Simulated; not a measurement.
**Reading a saddle point**

A first-order saddle point of ZrH$_{3}$Cl$_{3}$O, closed shell, PBE0-D4/def2-TZVP, with one imaginary mode of 1149i cm⁻¹:

```json
{"atom": "Zr1", "x (Å)": "-0.3095", "y (Å)": "0.1879", "z (Å)": "-0.5731"}
{"atom": "O2", "x (Å)": "1.2189", "y (Å)": "-0.1504", "z (Å)": "0.8828"}
{"atom": "Cl3", "x (Å)": "0.3284", "y (Å)": "-1.7384", "z (Å)": "-1.7383"}
{"atom": "Cl4", "x (Å)": "-2.6308", "y (Å)": "0.1003", "z (Å)": "-0.8426"}
{"atom": "Cl5", "x (Å)": "0.3859", "y (Å)": "2.1557", "z (Å)": "-1.5838"}
{"atom": "H6", "x (Å)": "0.1742", "y (Å)": "0.0610", "z (Å)": "1.4417"}
{"atom": "H7", "x (Å)": "-0.8243", "y (Å)": "0.3723", "z (Å)": "1.3573"}
{"atom": "H8", "x (Å)": "1.6571", "y (Å)": "-0.9885", "z (Å)": "1.0562"}
```

Computed with an electronic-structure code (basis: def2-TZVPP and def2-QZVPP); correlated methods freeze the cores. Core potentials replace the inner electrons of the atoms past krypton. Extrapolation: Hartree–Fock as exp(−7.88 √X), correlation as X^−2.97.

**Question.** Which contacts change along the imaginary mode, and what lies on either side? (Judge from chemistry; the calculation decides.)

**Answer.** The calculation gives: The step is ZrHCl₃O ([OH][Zr]([Cl])([Cl])[Cl]) + H₂ → ZrHCl₃ ([Cl][ZrH]([Cl])[Cl]) + H₂O (still joined by a long Zr–O bond), with the molecules in contact on both sides. Shortening one way: Zr1–H7, O2–H6; lengthening the same way: Zr1–O2, H6–H7.
```csv
pair,one side (Å),saddle (Å),other side (Å)
Zr1–H7,3.55,2.01,1.84
O2–H6,3.39,1.20,0.96
Zr1–O2,1.88,2.14,2.33
H6–H7,0.75,1.05,2.33
```

**Question.** Which side is lower, and how far does the saddle lie above each? (To be estimated.)

**Answer.** The calculation gives: The side with Zr1–O2, H6–H7 short is lower by 23.10 kcal/mol; the saddle lies 35.87 kcal/mol above it and 12.76 kcal/mol above the other (CCSD(T) at an estimated basis limit (MP2 extrapolated from triple and quadruple zeta, plus CCSD(T) − MP2 in triple zeta); electronic energies).

No T1 diagnostic of these runs exceeds 0.017.

Labels in which every atom is bracketed show which atoms are joined, not bond orders.

For scale, one of the runs: CCSD(T)/def2-TZVPP, 255 basis functions, launched by `dft run in.yaml --threads 8 --pin off --events-out ev --progress --plain --max-ram 19148MiB`. Time: 3.3 min of wall clock on 8 CPU threads of an Arm Neoverse V1; the host was shared. Peak host memory: 6 GiB.
